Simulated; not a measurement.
Harmonic frequencies (cm⁻¹) at PBE0-D4/def2-TZVP from the program: 6, 13, 23, 38, 102, 158, 196, 304, 350, 397, 405, 519, 586, 611, 670, 674, 739, 753, 766, 868, 940, 1126, 1221, 1439, 1442, 1928, 1930, 1940, 2165, 2165, 3038, 3112, 3131.

Each molecule was computed in one conformer, which needn't be the lowest.

Task: Which molecule is it?
A. `BB1CC1`
B. `CCCCCl`
C. `F[SiH]1C[S][Al]1[Cl]`
D. `[CH3][AlH][O][SiH2][GaH2]`

Result: D.

Wall times of runs on species here: PBE0-D4/def2-TZVP vibrational analysis (4 runs), 80 s to 2.4 min each. They ran on 2 to 4 threads of various AMD EPYC and Intel Xeon processors (where recorded), plus one NVIDIA H100 GPU for one of the runs. Some shared hosts and GPUs; development build.
